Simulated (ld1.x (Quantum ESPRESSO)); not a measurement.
At (Z = 85): one change to a PAW potential, before and after

- Element: astatine
- Generator: ld1.x (Quantum ESPRESSO) 7.5
- Type: PAW
- Functional: PW91
- Relativity: scalar-relativistic
- Frozen core: [Xe] 4f14
- Valence charge: 17
- Reference configuration: 5d10 6s1.5 6p5.5
- Partial waves: 6s (bound): rcut 1.25, rcutus 1.75 bohr; 6s channel at -0.6 Ry: rcut 1.25, rcutus 1.75 bohr; 6p (bound): rcut 2.00, rcutus 2.55 bohr; 6p channel at 3.2 Ry: rcut 2.00, rcutus 2.55 bohr; 5d (bound): rcut 0.90, rcutus 1.00 bohr; 5d channel at 0.2 Ry: rcut 0.90, rcutus 1.00 bohr
- Local potential: all-electron potential smoothed inside 1.65 bohr (lloc = -1)
- Core correction: Bessel-smoothed model core inside 0.90 bohr
- Augmentation charge: PSQ, inside the norm-conserving radii

Change: core correction a·sin(br)/r model core, default radius (ld1.x builds one for every PAW set, though the input has nlcc=.false.).

Cutoffs: the cutoffs (Ry, on a coarse ladder) from which the occupation-weighted sum of valence levels, in a spherical-Bessel basis at the reference potential, stays within 10 and 1 mRy of its value at 400 Ry; they do not see the model core or the augmentation charge, which bear on the density cutoff. Errors are all-electron minus pseudo energies relative to the spin-unpolarised reference configuration.

What does the change do?

The potential gets neither clearly harder nor softer (110 Ry and 230 Ry → 110 Ry and 230 Ry); both files keep a bound ghost (s); of the 7 tests that both files solve, the error grows in 5 and shrinks in 1 by more than 15 % and 0.3 meV (median size 5.0 → 7.0 meV). A model core, the more so a compact one, raises the density cutoff, which this test does not measure.

| quantity | base | changed |
| --- | --- | --- |
| cutoff, loose | 110 Ry | 110 Ry |
| cutoff, tight | 230 Ry | 230 Ry |
| bound ghosts | s | s |
| error for 5d10 6s2 6p5, meV [ΔE -6.41 eV] | +1.0 | -4.5 |
| error for 5d10 6s2 6p4, meV [ΔE 4.14 eV] | -2.0 | -7.0 |
| error for 5d10 6s2 6p3, meV [ΔE 22.91 eV] | -7.1 | -10 |
| error for 5d10 6s1 6p5, meV [ΔE 17.70 eV] | -5.0 | -2.6 |
| error for 5d10 6s1 6p6, meV [ΔE 6.49 eV] | -1.3 | +3.9 |
| error for 5d10 6s2 6p1, meV [ΔE 87.84 eV] | -43 | -50 |
| error for 5d9 6s2 6p6, meV [ΔE 28.33 eV] | -50 | -44 |
| s: phases at 2.76 bohr within 0.05 rad from the reference energy up to (Ry; the scan ends near 5) | to the end of the scan | to the end of the scan |
| p: phases at 2.76 bohr within 0.05 rad from the reference energy up to (Ry; the scan ends near 5) | 4.0 | 4.0 |
| d: phases at 2.76 bohr within 0.05 rad from the reference energy up to (Ry; the scan ends near 5) | to the end of the scan | to the end of the scan |
| lowest overlap eigenvalue by channel | s 0.43, p 0.46, d 0.80 | s 0.43, p 0.46, d 0.80 |

 A true bound ghost makes a file unfit for plane-wave use even where its test errors are small: the radial tests pick states by their node count and pass the ghost by.

Time and hardware: of two timed runs behind this, the shorter took 3.1 s of wall time and the longer 4.2 s, on one thread (processor not recorded).
